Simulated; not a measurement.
The californium ion Cf90+, 8 electrons, occupied as [He] 2s2 2p4.

All-electron calculation, non-relativistic Kohn-Sham, LDA (Slater exchange, Perdew-Wang correlation), spin-unpolarised, spherical densities, point nucleus; relativity is left out, which matters for an element this heavy. Program: a radial shooting solver on a logarithmic mesh with Libxc functionals.

Energy parts (hartree):
part                       energy
total                 -16247.1955
kinetic                16246.2310
electron-nucleus      -33045.2792
Hartree                  675.3220
exchange-correlation    -123.4693

Orbitals (lengths in bohr, moments of r in powers of bohr; <r^-3> diverges for s and p1/2; r(90%) holds 90 % of the orbital's charge):
| orbital | occ. | eigenvalue (hartree) | r(90%) | <r^-3> | <1/r> | <r^4> |
|---|---|---|---|---|---|---|
| 1s | 2 | -4586.105 | 0.0274 | - | 97.49 | 2.524e-07 |
| 2s | 2 | -1082.879 | 0.0960 | - | 23.72 | 0.00003532 |
| 2p | 4 | -1068.685 | 0.0849 | 35940 | 23.69 | 0.00002140 |

The highest occupied level is 2p at -29080 eV. The density falls to 0.001 e/bohr^3 at r = 0.25 bohr.

Timing: the calculation behind this took 0.03 s on one thread (processor not recorded).
